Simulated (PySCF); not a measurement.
```xyz
22

N     -0.0013     1.1756     1.3603
B      0.0006     0.8710    -1.3289
N     -0.0005    -1.1757     1.3602
B      0.0012    -0.8709    -1.3289
B      0.9187     1.4472     0.1631
B      0.9196    -1.4467     0.1630
B     -0.9199     1.4465     0.1619
B     -0.9190    -1.4471     0.1618
B      1.1086     0.0003     1.2725
B      1.4148     0.0005    -0.7178
B     -1.1100    -0.0004     1.2715
B     -1.4139    -0.0004    -0.7199
H      0.0012     1.5511    -2.3147
H      0.0021    -1.5510    -2.3149
H      1.7144     2.3299     0.2965
H      1.7159    -2.3289     0.2964
H     -1.7165     2.3285     0.2944
H     -1.7151    -2.3296     0.2942
H      2.0076     0.0005     2.0540
H      2.4918     0.0009    -1.2365
H     -2.0102    -0.0007     2.0516
H     -2.4901    -0.0008    -1.2401
```

Charge 0, multiplicity 1.

Give the Mulliken and meta-Löwdin atomic charges from CAM-B3LYP-D3(BJ)/def2-SVP // B3LYP-D3(BJ)/def2-SVP in PySCF.


```
atom  Mulliken (e)  meta-Löwdin (e)
----  ------------  ---------------
N1           -0.08            -0.22
B2           -0.04            -0.12
N3           -0.08            -0.22
B4           -0.04            -0.12
B5            0.12             0.05
B6            0.12             0.05
B7            0.12             0.05
B8            0.12             0.05
B9           -0.01             0.11
B10           0.01            -0.10
B11          -0.01             0.11
B12           0.01            -0.10
H13          -0.03             0.04
H14          -0.03             0.04
H15          -0.01             0.05
H16          -0.01             0.05
H17          -0.01             0.05
H18          -0.01             0.05
H19           0.01             0.03
H20          -0.06             0.05
H21           0.01             0.03
H22          -0.06             0.05
```
